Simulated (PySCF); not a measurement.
**Correlation energy of Cf(80+) (californium, charge +80)**

Starting occupation: [Ar]. All numbers are calculated (PySCF 2.14, X2C-1e with screened-nucleus spin-orbit coupling, Gaussian nucleus, in an uncontracted even-tempered set (17 s from 12 bohr⁻², ratio 2.6; 15 p from 15 bohr⁻², ratio 2.6; 5 d from 15 bohr⁻², ratio 2.8; 3 f from 230 bohr⁻², ratio 2.8)). Frozen: [Ne]; 8 electrons correlated; the 60 highest virtual spinors left out.

MP2 pair energies summed by pair of shells (mhartree):

```
       pair   energy  share (%)
3p3/2-3p3/2  -212.40       46.0
3p1/2-3p3/2  -151.29       32.8
3p1/2-3p1/2   -37.37        8.1
3p3/2-3s1/2   -28.33        6.1
3p1/2-3s1/2   -17.38        3.8
3s1/2-3s1/2   -15.04        3.3
```

Total MP2 correlation energy: -461.80 mhartree.

The virtual space was cut to 54 spinors, which keep -445.08 of the -461.80 mhartree of MP2 correlation.

```csv
level,correlation energy (mhartree)
CCSD,-475.90
(T),-0.72
CCSD(T),-476.62
```

Diagnostics: T1 = 8.0e-05, largest double amplitude 0.025.

Cost of the coupled-cluster step: about 24 core-seconds, for 8 occupied and 54 virtual spinors.

The coupled-cluster values are those of the cut space; adding the MP2 remainder, -16.72 mhartree, estimates the full space.

At this charge the one-electron X2C treatment keeps the bare 1/r₁₂, with no two-electron picture change or Breit term. The effect here is smaller than on the frozen 1s shell.
